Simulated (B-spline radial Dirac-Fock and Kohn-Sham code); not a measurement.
## Auger decay of the N2 hole in At⁵⁺

System: the At⁵⁺ ion, [Xe] 4f14 5d10 6s2.

The run's input, task.json:

```json
{"items": [{
  "Z": 85,
  "q": 5,
  "cfg": [[1, 0, 2], [2, 0, 2], [2, 1, 6], [3, 0, 2], [3, 1, 6], [3, 2, 10], [4, 0, 2], [4, 1, 6], [4, 2, 10], [4, 3, 14], [5, 0, 2], [5, 1, 6], [5, 2, 10], [6, 0, 2]],
  "A": 210,
  "rrms": 5.5391,
  "do": ["binding", "quiet", "decay"],
  "holes": ["K", "L1", "L2", "L3", "M1", "M2", "M3", "M4", "M5", "N1", "N2", "N3", "N4", "N5", "N6", "N7"]
}]}
```

Run with: `python xray_run.py task.json out`

Model: a relativistic independent-particle model: LDA orbitals of the hole state, radiative multipoles to third order, Auger rates from the Coulomb interaction with a continuum orbital, Dirac-Fock energies. Program: a radial B-spline solver. Kinetic energies are configuration averages from the vacuum level; the two-hole energies are estimated from single-hole states.

```csv
transition,kinetic energy (eV),width (meV),share (%)
N2-N3O4,20.87,147,1.1
N2-N3O5,25.33,244,1.9
N2-N4N6,68.39,1710,13.3
N2-N4N7,71.65,3780,29.4
N2-N4O1,83.91,696,5.4
N2-N5N6,93.19,643,5.0
N2-N5N7,101.7,173,1.3
N2-N5O1,111.4,110,0.9
N2-N4O2,137.2,546,4.2
N2-N5O2,164.4,452,3.5
N2-N4O3,168.2,767,6.0
N2-N5O3,195.8,102,0.8
N2-N4O4,248.2,403,3.1
N2-N4O5,252.1,639,5.0
N2-N4P1,287.0,131,1.0
N2-N6N7,397.2,255,2.0
N2-N6O1,409.6,86.9,0.7
N2-N6O2,462.8,358,2.8
N2-N7O2,468.9,559,4.3
N2-O2O3,556.4,61.2,0.5
N2-N6O4,573.6,95.9,0.7
N2-N6O5,577.8,69.4,0.5
N2-N7O4,579.7,203,1.6
N2-O2O5,638.8,75.2,0.6
```

Coster-Kronig rates are the weakest part of this model and often come out 1.5 to 2.5 times too large. Super-Coster-Kronig decay this fast strains the one-particle picture, and such widths tend to come out too large. The listed channels hold 96 % of the non-radiative rate. Summed by principal shells, of 12.9 eV in all: NNN 51.5 %, NNO 44.5 %, NOO 2.2 %, NNP 1.7 %.

Values without a named source are computed, but for edge energies of neutral atoms, which are taken from tables.
